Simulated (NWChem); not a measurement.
# CH₆FInO; SMILES of its parts CO.[F][InH2]

```xyz
10

In     0.2243    -0.7180    -0.0057
H      0.9043    -0.6647    -1.5815
H      0.5311    -1.5001     1.4844
F     -1.7266    -0.1150    -0.0946
C      0.4155     2.6393    -0.2849
O     -0.0065     1.5517     0.5094
H      0.2925     2.4432    -1.3641
H      1.4801     2.8199    -0.0821
H     -0.1437     3.5514    -0.0213
H     -0.9548     1.3190     0.3287
```
Atoms are numbered in this order, from 1.

Results from NWChem. Medium grid unless said otherwise, to which SCAN and Minnesota functionals are sensitive. Structure relaxed at the PBE0/def2-SVP level. No frequency run checked for a minimum. def2 effective core potentials on In; no spin-orbit coupling. B3LYP is NWChem's, with the RPA form of VWN correlation. Total energies of different functionals are on different scales.

```json
[
 {"level": "B3LYP/def2-SVP", "energy (Ha)": "-406.8274", "highest occupied level (eV)": "-8.00", "orbital gap (eV)": "7.21", "dipole (D)": "2.81"},
 {"level": "PBE/def2-SVP", "energy (Ha)": "-406.5162", "highest occupied level (eV)": "-6.77", "orbital gap (eV)": "5.51", "dipole (D)": "2.68"},
 {"level": "LDA (Slater exchange, VWN5)/def2-SVP", "energy (Ha)": "-404.8664", "highest occupied level (eV)": "-6.89", "orbital gap (eV)": "5.39", "dipole (D)": "2.73"},
 {"level": "TPSS/def2-SVP", "energy (Ha)": "-406.7048", "highest occupied level (eV)": "-6.96", "orbital gap (eV)": "5.88", "dipole (D)": "2.73"},
 {"level": "M05-2X/def2-SVP", "energy (Ha)": "-406.6540", "highest occupied level (eV)": "___", "orbital gap (eV)": "___", "dipole (D)": "2.99"},
 {"level": "B97-2/def2-SVP", "energy (Ha)": "-406.9033", "highest occupied level (eV)": "-8.00", "orbital gap (eV)": "7.48", "dipole (D)": "2.85"},
 {"level": "MPW1K/def2-SVP", "energy (Ha)": "-406.7607", "highest occupied level (eV)": "-9.25", "orbital gap (eV)": "9.21", "dipole (D)": "2.96"},
 {"level": "SCAN/def2-SVP", "energy (Ha)": "-406.7418", "highest occupied level (eV)": "-7.16", "orbital gap (eV)": "6.20", "dipole (D)": "2.82"},
 {"level": "r2SCAN0/def2-SVP", "energy (Ha)": "-406.6575", "highest occupied level (eV)": "-8.48", "orbital gap (eV)": "8.16", "dipole (D)": "2.92"}
]
```

Some entries are withheld; supply them.


- M05-2X/def2-SVP, highest occupied level (eV): -9.53
- M05-2X/def2-SVP, orbital gap (eV): 9.72
